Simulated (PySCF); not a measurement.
Species: C₂H₈BFSi.
Structure used (PBE0-D3(BJ)/def2-SVP), in Å, numbered top down from 1:
```
atom  x, y, z in Å
B1     0.0122    1.5888    0.0332
C2    -0.4226    0.1688    0.4244
Si3    1.3567   -0.5750    0.2526
C4    -1.3594   -0.5994   -0.4752
F5    -1.2249   -1.9617   -0.2872
H6     0.0832    1.9019   -1.1368
H7     0.3674    2.3803    0.8738
H8    -0.6812    0.0499    1.4888
H9     2.3756    0.5192    0.3464
H10    1.4936   -1.2186   -1.0823
H11    1.6013   -1.5439    1.3560
H12   -2.4096   -0.3386   -0.2601
H13   -1.1575   -0.3761   -1.5365
```

Computed with PBE0-D3(BJ)/def2-SVP geometry optimisation, gas phase in PySCF.

Masses are those of the commonest isotopes; rigid-rotor values at the optimised geometry. The values belong to one conformer with, in the numbering `[BH2:1][C@H:2]([SiH3:3])[CH2:4][F:5]`, H–B1–C2–Si3 85° and -90°, B1–C2–C4–F5 156°.

(1) What are A, B and C (GHz)?

(2) What kind of rotor is it?

(3) What does the inertial defect say?

(4) Give the other two planar moments, Paa and Pbb, and the rms extents of the mass along the axes.

(5) List the rotational levels J(Ka,Kc) to J = 4 (MHz).

(6) Which types of transition are allowed, and where do some lines up to J = 4 fall?

(7) Estimate the classical rotational partition function at 25 K, 50 K and 298.15 K.

Answers

(1) Ia = 98.92, Ib = 164.87, Ic = 239.50 u·Å²; 505379 MHz·u·Å²/I gives 5109, 3065 and 2110 MHz, that is A = 5.1089, B = 3.0653, C = 2.1101 GHz.

(2) An asymmetric top; Ray's κ = -0.363.

(3) Not planar: Δ = Ic − Ia − Ib = -24.29 u·Å². For a rigid frame Δ = −2 Σ m c², so Σ m c² = 12.15 u·Å² lies off the ab plane: 9.10 from hydrogen and 3.05 from heavier atoms. The atom farthest from that plane is 1.54 Å away.

(4) Paa = Σ m a² = (Ib + Ic − Ia)/2 = 152.72 and Pbb = Σ m b² = (Ia + Ic − Ib)/2 = 86.78 u·Å². With the mass M = 90.05 u, the rms extents √(P/M) along a, b and c are 1.30, 0.98, 0.37 Å.

(5) Above 0(0,0):
J = 1: 1(0,1) 5175, 1(1,1) 7219, 1(1,0) 8174
J = 2: 2(0,2) 15262, 2(1,2) 16615, 2(1,1) 19480, 2(2,1) 25611, 2(2,0) 25875
J = 3: 3(0,3) 29841, 3(1,3) 30561, 3(1,2) 36244, 3(2,2) 41137, 3(2,1) 42349, 3(3,1) 53890, 3(3,0) 53938
J = 4: 4(0,4) 48615, 4(1,4) 48936, 4(1,3) 58169, 4(2,3) 61629, 4(2,2) 64762, 4(3,2) 75008, 4(3,1) 75328, 4(4,1) 92302, 4(4,0) 92309

(6) The dipole components are |μa| = 0.18 D, |μb| = 0.62 D, |μc| = 0.21 D. The squared components, which scale the intensities, stand as 0.09 : 1.00 : 0.11 (a : b : c). Some lines, for components of 0.1 D or more:

```
type  branch         J(Ka,Kc)    MHz  lower level (cm⁻¹)
   a       Q  4(3,1) ← 4(3,2)    320               2.502
   a       Q  2(1,1) ← 2(1,2)   2866               0.554
   a       Q  3(1,2) ← 3(1,3)   5683               1.019
   b       Q  2(2,0) ← 2(1,1)   6395               0.650
   b       Q  3(1,2) ← 3(0,3)   6403               0.995
   b       Q  4(2,2) ← 4(1,3)   6593               1.940
   b       Q  2(2,1) ← 2(1,2)   8996               0.554
   b       Q  3(3,1) ← 3(2,2)  12753               1.372
   a       R  3(0,3) ← 2(0,2)  14579               0.509
   a       R  3(2,2) ← 2(2,1)  15526               0.854
   a       R  3(1,2) ← 2(1,1)  16764               0.650
   c       Q  4(4,1) ← 4(3,1)  16975               2.513
   b       R  2(2,1) ← 1(1,0)  17437               0.273
   b       R  2(2,0) ← 1(1,1)  18656               0.241
   b       R  4(1,4) ← 3(0,3)  19095               0.995
   a       R  4(2,3) ← 3(2,2)  20492               1.372
   c       R  3(1,2) ← 2(0,2)  20982               0.509
   a       R  4(3,1) ← 3(3,0)  21389               1.799
   a       R  4(2,2) ← 3(2,1)  22413               1.413
   c       R  3(2,1) ← 2(1,1)  22869               0.650
   b       R  4(2,3) ← 3(1,2)  25385               1.209
   b       R  3(2,1) ← 2(1,2)  25734               0.554
   b       R  3(3,0) ← 2(2,1)  28328               0.854
   c       R  4(2,3) ← 3(1,3)  31069               1.019
   c       R  4(3,2) ← 3(2,2)  33871               1.372
   b       R  4(3,1) ← 3(2,2)  34190               1.372
```

(7) Point group C1, symmetry number σ = 1; q = (√π/σ)·√((kT/h)³/(ABC)), k/h = 20836.6 MHz/K: 3670 at 25 K, 10400 at 50 K, 151000 at 298.15 K.

Stationary, but not proved a minimum. No vibrational averaging or centrifugal distortion is included, and the geometry carries the error of its method. A rigid rotor knows nothing of internal rotation, which can split or shift real lines. Quadrupole hyperfine structure (11B) is left out.

The PBE0-D3(BJ)/def2-SVP geometry optimisation behind this (13 atoms in its input) took 60 s of wall time on one thread of Arm Neoverse V1, with a peak memory of 0.48 GiB. The host was shared with other jobs, which can slow a run.
